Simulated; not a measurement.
Species: the bohrium ion Bh12+. Configuration: [Rn] 5f9. All-electron calculation, scalar-relativistic Kohn-Sham, SCAN, spin-polarised, spherical densities, finite nucleus; open shells are filled with parallel spins first (spin-orbit coupling, left out, can overturn this in heavy ions); meta-GGA in the generalised Kohn-Sham scheme; Fermi nuclear charge, rms radius 5.97 fm (estimated from 0.836 A^(1/3) + 0.57 fm). Program: a radial shooting solver on a logarithmic mesh with Libxc functionals.

Normalised radial functions P(r) = r R(r), r in bohr:

r	6s down	6p up
0.001115	0.1387	0.0065
0.001499	0.1575	0.0102
0.001999	0.1742	0.0157
0.002666	0.1865	0.0242
0.003556	0.1903	0.0368
0.004743	0.1799	0.0554
0.006326	0.1486	0.0817
0.008437	0.0901	0.1171
0.01125	0.0020	0.1610
0.01513	-0.1117	0.2090
0.02018	-0.2184	0.2440
0.02691	-0.2725	0.2414
0.0359	-0.2146	0.1683
0.04788	-0.0166	0.0069
0.06386	0.2493	-0.2040
0.08517	0.3793	-0.3357
0.1136	0.1664	-0.2218
0.1527	-0.3143	0.1607
0.2037	-0.5077	0.4568
0.2717	-0.0300	0.2457
0.3624	0.6475	-0.3801
0.4833	0.5299	-0.6494
0.6446	-0.4399	-0.0619
0.8597	-1.2057	0.8452
1.147	-1.0716	1.1531
1.542	-0.4797	0.7338
2.056	-0.1070	0.2402
2.743	-0.0100	0.0362
3.658	-0.0003	0.0021

6s down: eigenvalue -294.63 eV, 5 radial nodes at r = 0.0113, 0.0488, 0.127, 0.275, 0.573 bohr, <r> = 0.987 bohr, 90 % of the charge inside 1.37 bohr. 6p up: eigenvalue -229.70 eV, 4 radial nodes at r = 0.0484, 0.137, 0.307, 0.657 bohr, <r> = 1.15 bohr, 90 % of the charge inside 1.60 bohr.

Empty levels of this run are not shown, since the potential may be unsettled where no density lies.

Cost: the run behind this needed 3 s of wall time on one thread (processor not recorded).
